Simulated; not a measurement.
The fermium ion Fm3+, 97 electrons, occupied as [Rn] 5f11 (the NIST ground configuration). Method: scalar-relativistic Kohn-Sham, TASK exchange with Perdew-Wang LDA correlation, spin-polarised, spherical densities, finite nucleus; open shells are filled with parallel spins first (spin-orbit coupling, left out, can overturn this in heavy ions); meta-GGA in the generalised Kohn-Sham scheme; Fermi nuclear charge, rms radius 5.89 fm (estimated from 0.836 A^(1/3) + 0.57 fm); computed with a radial shooting solver on a logarithmic mesh with Libxc functionals.

X-ray form factor f0, the Fourier transform of the density (f0(0) = 97):

sin(theta)/lambda (1/angstrom)  f0 (electrons)
0.05                                    96.136
0.1                                     93.678
0.15                                    89.983
0.2                                     85.518
0.25                                    80.736
0.3                                     75.994
0.4                                     67.415
0.5                                     60.373
0.6                                     54.631
0.8                                     45.755
1                                       39.169
1.25                                    32.911
1.5                                     27.890
2                                       20.255

Time and hardware: the calculation behind this took 0.45 s (wall time) on one thread of Arm Neoverse N1. The host was shared with other jobs.
